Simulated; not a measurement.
Species: Rn II. Configuration: [Hg] 6p5.

All-electron calculation, scalar-relativistic Kohn-Sham, PBE, spin-polarised, spherical densities, finite nucleus; open shells are filled with parallel spins first (spin-orbit coupling, left out, can overturn this in heavy ions); Fermi nuclear charge, rms radius 5.6915 fm. Program: a radial shooting solver on a logarithmic mesh with Libxc functionals.

Energy parts (eV):
| part | energy |
|---|---|
| total | -640745.38 |
| kinetic | 734199.24 |
| electron-nucleus | -1606321.85 |
| Hartree | 242782.81 |
| exchange-correlation | -11405.57 |

Orbitals (lengths in bohr, moments of r in powers of bohr; r(max) is where P^2 peaks):
| orbital | occ. | eigenvalue (eV) | <r> | r(max) | <r^4> | <r^2> |
|---|---|---|---|---|---|---|
| 1s up | 1 | -98561.36 | 0.01504 | 0.009128 | 2.784e-07 | 0.0003153 |
| 1s down | 1 | -98561.34 | 0.01504 | 0.009128 | 2.784e-07 | 0.0003153 |
| 2s up | 1 | -17957.40 | 0.06326 | 0.05343 | 0.00003936 | 0.004753 |
| 2s down | 1 | -17957.39 | 0.06326 | 0.05343 | 0.00003936 | 0.004753 |
| 2p up | 3 | -15235.37 | 0.05800 | 0.04490 | 0.00003376 | 0.004119 |
| 2p down | 3 | -15235.35 | 0.05800 | 0.04490 | 0.00003376 | 0.004119 |
| 3s up | 1 | -4411.393 | 0.1632 | 0.1508 | 0.001400 | 0.03048 |
| 3s down | 1 | -4411.380 | 0.1632 | 0.1508 | 0.001400 | 0.03048 |
| 3p up | 3 | -3641.258 | 0.1660 | 0.1519 | 0.001599 | 0.03196 |
| 3p down | 3 | -3641.243 | 0.1660 | 0.1519 | 0.001599 | 0.03196 |
| 3d up | 5 | -2901.588 | 0.1506 | 0.1239 | 0.001228 | 0.02651 |
| 3d down | 5 | -2901.573 | 0.1506 | 0.1239 | 0.001228 | 0.02651 |
| 4s up | 1 | -1058.808 | 0.3567 | 0.3375 | 0.02956 | 0.1435 |
| 4s down | 1 | -1058.785 | 0.3567 | 0.3375 | 0.02956 | 0.1435 |
| 4p up | 3 | -806.5281 | 0.3816 | 0.3577 | 0.04011 | 0.1654 |
| 4p down | 3 | -806.5041 | 0.3816 | 0.3577 | 0.04010 | 0.1654 |
| 4d up | 5 | -528.8149 | 0.3987 | 0.3622 | 0.05225 | 0.1832 |
| 4d down | 5 | -528.7879 | 0.3987 | 0.3622 | 0.05225 | 0.1832 |
| 4f up | 7 | -226.1427 | 0.4071 | 0.3208 | 0.07189 | 0.1963 |
| 4f down | 7 | -226.1128 | 0.4071 | 0.3208 | 0.07188 | 0.1962 |
| 5s up | 1 | -210.8603 | 0.7690 | 0.7198 | 0.6205 | 0.6614 |
| 5s down | 1 | -210.7962 | 0.7690 | 0.7199 | 0.6204 | 0.6614 |
| 5p up | 3 | -137.2204 | 0.8706 | 0.8007 | 1.056 | 0.8520 |
| 5p down | 3 | -137.1593 | 0.8704 | 0.8008 | 1.054 | 0.8516 |
| 5d up | 5 | -55.6925 | 1.076 | 0.9348 | 2.797 | 1.325 |
| 5d down | 5 | -55.5697 | 1.074 | 0.9346 | 2.764 | 1.319 |
| 6s up | 1 | -31.0211 | 1.839 | 1.642 | 21.24 | 3.794 |
| 6s down | 1 | -30.4341 | 1.835 | 1.636 | 21.13 | 3.778 |
| 6p up | 3 | -16.2569 | 2.343 | 2.024 | 59.63 | 6.210 |
| 6p down | 2 | -15.5958 | 2.353 | 2.021 | 61.51 | 6.278 |
| 7s up | 0 | -5.8046 | 4.785 | 4.294 | 962.5 | 25.62 |
| 7s down | 0 | -5.5898 | 4.856 | 4.337 | 1026 | 26.39 |

The highest occupied level is 6p down at -15.596 eV. Spin moment in Bohr magnetons: 1. For comparison, the ionisation energy in NIST's Atomic Spectra Database is 19.0 eV (theoretical). In exact Kohn-Sham theory the highest level is minus the ionisation energy, but local and semilocal functionals leave it too shallow, through self-interaction and a potential that decays too fast; potentials with the right tail come closer. The density falls to 0.001 e/bohr^3 at r = 4.27 bohr. The spin density at the nucleus is -6.927 e/bohr^3 (1s -0.576, 2s 0.189, 3s 0.204, 4s 0.110, 5s 0.533, 6s -7.387). The electron density at the nucleus is 4.094e+06 e/bohr^3 (large components only). Summed over all electrons, <r^2> = 64.83 bohr^2, which gives a Langevin (diamagnetic) susceptibility term of -51.3 x 10^-6 cm^3/mol.

Run time: the calculation behind this took 0.3 s of wall time on one thread (processor not recorded).
